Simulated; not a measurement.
Reactions of CH₆BFSSi, SMILES `BCS[SiH2]F`.

Computed with an electronic-structure code on PBE0-D4/def2-TZVP structures; ΔE is electronic, products minus reactants. CCSD(T)/CBS adds triple-zeta CCSD(T) − MP2 to the extrapolated MP2 energy (def2 sets, frozen cores). This one scheme is used for every species. DFT in def2-TZVPP. B3LYP here is the variant with VWN-RPA as its local correlation; programs differ in this. def2 core potentials past Kr. For I outer-core shells are correlated without core-valence functions, which leaves a few kJ/mol of doubt a bond. Each species was taken in one conformer, which may not be the lowest. Close contacts that the SMILES don't draw, and that count in the energies: F···Al 2.07 Å in `C[CH]([AlH2])[SiH2]F`; S···B 2.14 Å in `BCSBO`.

```json
{"reaction": "`BCS[SiH2]F` + `C[CH2][AlH2]` → `C[CH]([AlH2])[SiH2]F` + `BCS`", "ωB97X-V (kJ/mol)": "35", "HF/CBS(def2) (kJ/mol)": "53", "B3LYP-D4 (kJ/mol)": "40", "CCSD/CBS(def2) (kJ/mol)": "37", "CCSD(T)/CBS(def2) (kJ/mol)": "35"}
{"reaction": "`BCS[SiH2]F` + `CN([SiH3])CF` → `CN([SiH3])[SiH2]F` + `BCSCF`", "ωB97X-V (kJ/mol)": "-3", "HF/CBS(def2) (kJ/mol)": "-7", "B3LYP-D4 (kJ/mol)": "-4", "CCSD/CBS(def2) (kJ/mol)": "-8", "CCSD(T)/CBS(def2) (kJ/mol)": "-7"}
{"reaction": "`BCS[SiH2]F` + `[SiH3]N[SiH3]` → `F[SiH2]N([SiH3])[SiH3]` + `BCS`", "ωB97X-V (kJ/mol)": "-10", "HF/CBS(def2) (kJ/mol)": "-13", "B3LYP-D4 (kJ/mol)": "-10", "CCSD/CBS(def2) (kJ/mol)": "-13", "CCSD(T)/CBS(def2) (kJ/mol)": "-12"}
{"reaction": "`BCS[SiH2]F` + HI → `F[SiH2]I` + `BCS`", "ωB97X-V (kJ/mol)": "-16", "HF/CBS(def2) (kJ/mol)": "-24", "B3LYP-D4 (kJ/mol)": "-14", "CCSD/CBS(def2) (kJ/mol)": "-20", "CCSD(T)/CBS(def2) (kJ/mol)": "-18"}
{"reaction": "`BCS[SiH2]F` + `BO` → `BO[SiH2]F` + `BCS`", "ωB97X-V (kJ/mol)": "-32", "HF/CBS(def2) (kJ/mol)": "-59", "B3LYP-D4 (kJ/mol)": "-33", "CCSD/CBS(def2) (kJ/mol)": "-38", "CCSD(T)/CBS(def2) (kJ/mol)": "-34"}
{"reaction": "`BCS[SiH2]F` + `OB[NH][AlH2]` → `F[SiH2][NH][AlH2]` + `BCSBO`", "ωB97X-V (kJ/mol)": "-6", "HF/CBS(def2) (kJ/mol)": "26", "B3LYP-D4 (kJ/mol)": "-4", "CCSD/CBS(def2) (kJ/mol)": "-5", "CCSD(T)/CBS(def2) (kJ/mol)": "-12"}
{"reaction": "`BCS[SiH2]F` + `CO[SiH](F)S` → `CO[SiH](F)S[SiH2]F` + `BCS`", "ωB97X-V (kJ/mol)": "-3", "HF/CBS(def2) (kJ/mol)": "1", "B3LYP-D4 (kJ/mol)": "-4", "CCSD/CBS(def2) (kJ/mol)": "-3", "CCSD(T)/CBS(def2) (kJ/mol)": "-4"}
```

Largest T1 diagnostic: 0.014, for `BO`.

Wall times of runs on species here (2 to 13 atoms): PBE0-D4/def2-TZVPP single point (18 runs), 0.35 to 4.5 s each on 2 to 4 threads, plus one NVIDIA H100 GPU for one of the runs; wB97X-V/def2-TZVPP single point (18 runs), 0.9 to 11 s each on 2 to 4 threads, plus one NVIDIA H100 GPU for one of the runs; PBE0-D4/def2-TZVP relaxation (18 runs), 2 s to 2.8 min each on 2 to 4 threads, plus one NVIDIA H100 GPU for one of the runs; PBE0-D4/def2-TZVP vibrational analysis (13 runs), 3.6 s to 3.6 min each on 2 to 4 threads. They ran on various AMD EPYC, Arm Neoverse and Intel Xeon processors (where recorded). Some hosts and some GPUs were shared, so the times are rough. The program was a development build.
